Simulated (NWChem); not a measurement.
# BH4OCl; SMILES of its parts BCl.O

```xyz
7

B      0.8292    -0.4397     0.0000
H      1.4144    -0.6451    -1.0391
H      1.4144    -0.6451     1.0391
Cl    -0.1418     1.1276     0.0000
O     -0.3435    -1.6020     0.0000
H     -0.9079    -1.4319    -0.7711
H     -0.9079    -1.4319     0.7711
```
Atoms are numbered in this order, from 1.

Program: NWChem. Structure relaxed at the PBE0/def2-SVP level.

### Question
Order these by “highest occupied level (eV)”, lowest first: Hartree-Fock/aug-pcseg-1; Hartree-Fock/def2-SVP; Hartree-Fock/STO-3G.

### Answer
Hartree-Fock/aug-pcseg-1 (-11.02), Hartree-Fock/def2-SVP (-10.78), Hartree-Fock/STO-3G (-8.99)
